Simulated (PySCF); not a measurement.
These compounds are isomers of formula C₆H₁₂O.

A. ethyl isopropyl ketone (SMILES CCC(=O)C(C)C)
B. cyclohexanol (SMILES C1(O)CCCCC1)
C. (E)1-methoxy-3-methyl-1-butene (CO/C=C/C(C)C)

Spectrum 1. ¹H NMR (300 MHz, computed): δ 3.36 (m, 1H), 2.19 (m, 2H), 1.82 (m, 2H), 1.65 (m, 1H), 1.27 (m, 2H), 1.00 (m, 1H), 0.79 (m, 2H), -0.12 (br s, 1H). ¹³C{¹H} NMR (computed): δ 75.1 (CH), 41.9 (CH2), 29.9 (CH2), 29.4 (CH2).

Spectrum 2. ¹H NMR (300 MHz, computed): δ 2.50 (sept, 1H), 2.50 (q, 2H), 1.10 (d, 6H), 1.09 (t, 3H). ¹³C{¹H} NMR (computed): δ 221.3 (C), 44.3 (CH), 39.8 (CH2), 21.0 (CH3), 9.9 (CH3).

Spectrum 3. ¹H NMR (300 MHz, computed): δ 6.66 (d, 1H), 4.33 (m, 1H), 3.61 (s, 3H), 1.98 (m, 1H), 1.06 (d, 6H). ¹³C{¹H} NMR (computed): δ 153.7 (CH), 113.3 (CH), 55.7 (CH3), 34.1 (CH), 27.3 (CH3).

- coordinates at the GFN2-xTB level
- shieldings: GIAO PBE0/pcSseg-1
- program: PySCF
- non-relativistic Hamiltonian, one conformer, gas phase, rapidly exchanging positions averaged

Referencing at the same level of theory: TMS for ¹H and ¹³C. Where no couplings were computed, multiplicities follow the n + 1 count of equivalent neighbours, and m marks all less simple cases (inequivalent or close neighbours, rings, F or P nearby). Shifts are as computed. Against solution values, carbons near 30 ppm lie about +3 ppm off and those near 130 ppm about +5 ppm. Of 1211 compounds with measured shifts, 218 miss one by over three times the rms of a fit or turn the order of signals round; such compounds aren't used in these exercises. OH and NH positions are gas-phase values without hydrogen bonding to other molecules.

Which spectrum belongs to which compound?

## Answers

1–B, 2–A, 3–C.

- Spectrum 1 (B): 4 ¹³C signals; δC 75.1 is an sp3 CH bonded to O; δC 41.9 is an sp3 CH2 in a ring.
- Spectrum 2 (A): 5 ¹³C signals; δC 221.3 is a ketone carbonyl carbon; δC 44.3 is an sp3 CH α to a carbonyl.
- Spectrum 3 (C): 5 ¹³C signals; δC 153.7 is an alkene carbon bearing oxygen; δC 113.3 is a β carbon of an enol-ether or enamine type C=C.

Run times: 3 timed runs behind this (PBE0/pcSseg-1 NMR shielding; inputs of 19 atoms) took 22 to 32 s of wall time each, on one thread of Arm Neoverse V2 (where recorded). Some hosts were shared with other jobs.
